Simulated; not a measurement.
`C[C](F)(F)[GeH3]` + `N[SiH](S)Cl` → `CS[SiH](N)Cl` + `F[CH](F)[GeH3]`  (substitution at a C–C bond)

Program: an electronic-structure code. Geometries: PBE0-D4/def2-TZVP. ΔE: electronic, gas phase. CCSD(T)/CBS adds triple-zeta CCSD(T) − MP2 to the extrapolated MP2 energy (def2 sets, frozen cores). DFT in def2-TZVPP. B3LYP here is the variant with VWN-RPA as its local correlation; programs differ in this. For Ge outer-core shells are correlated without core-valence functions, which leaves a few kJ/mol of doubt a bond. Scalar relativity is left out up to krypton. Each species was taken in one conformer, which may not be the lowest.

```json
{"level": "r2SCAN-D4", "ΔE (kcal/mol)": "10.7", "difference from CCSD(T)/CBS": "0.2"}
{"level": "PBE0-D4", "ΔE (kcal/mol)": "9.6", "difference from CCSD(T)/CBS": "-0.9"}
{"level": "B3LYP-D4", "ΔE (kcal/mol)": "9.3", "difference from CCSD(T)/CBS": "-1.2"}
{"level": "ωB97M-V", "ΔE (kcal/mol)": "10.4", "difference from CCSD(T)/CBS": "-0.1"}
{"level": "B2PLYP", "ΔE (kcal/mol)": "10.0", "difference from CCSD(T)/CBS": "-0.5"}
{"level": "PBE", "ΔE (kcal/mol)": "9.6", "difference from CCSD(T)/CBS": "-0.9"}
{"level": "B3LYP", "ΔE (kcal/mol)": "9.8", "difference from CCSD(T)/CBS": "-0.7"}
{"level": "HF/def2-TZVPP", "ΔE (kcal/mol)": "10.1", "difference from CCSD(T)/CBS": "-0.4"}
{"level": "MP2/def2-TZVPP", "ΔE (kcal/mol)": "10.2", "difference from CCSD(T)/CBS": "-0.3"}
{"level": "SCS-MP2/def2-TZVPP", "ΔE (kcal/mol)": "9.9", "difference from CCSD(T)/CBS": "-0.6"}
{"level": "CCSD/def2-TZVPP", "ΔE (kcal/mol)": "10.7", "difference from CCSD(T)/CBS": "0.2"}
{"level": "CCSD(T)/def2-TZVPP", "ΔE (kcal/mol)": "10.6", "difference from CCSD(T)/CBS": "0.1"}
{"level": "MP2/def2-QZVPP", "ΔE (kcal/mol)": "10.0", "difference from CCSD(T)/CBS": "-0.5"}
{"level": "SCS-MP2/def2-QZVPP", "ΔE (kcal/mol)": "9.7", "difference from CCSD(T)/CBS": "-0.8"}
{"level": "HF/CBS(def2)", "ΔE (kcal/mol)": "10.0", "difference from CCSD(T)/CBS": "-0.5"}
{"level": "MP2/CBS(def2)", "ΔE (kcal/mol)": "10.0", "difference from CCSD(T)/CBS": "-0.5"}
{"level": "CCSD(T)/CBS", "ΔE (kcal/mol)": "10.5", "difference from CCSD(T)/CBS": "0"}
```

Largest T1 diagnostic among the species: 0.012.

CCSD(T)/CBS has its own doubt, a few kJ/mol and more with outer-core shells, so smaller differences from it don't rank the levels.

Wall-clock times of runs on species here (8 to 11 atoms): PBE0-D4/def2-TZVPP single point (4 runs), 3.3 to 4 s each; r2SCAN-D4/def2-TZVPP single point (4 runs), 4.8 to 6.5 s each; B97M-V/def2-TZVPP single point (3 runs), 9 to 12 s each; MP2/def2-QZVPP single point (4 runs), 20 to 29 s each; PBE0-D4/def2-TZVP relaxation (4 runs), 28 to 42 s each; CCSD(T)/def2-TZVPP single point (4 runs), 84 s to 5.4 min each. They ran on 2 to 4 threads of Arm Neoverse V1 or Arm Neoverse V2. The hosts were shared with other jobs. The program was a development build.
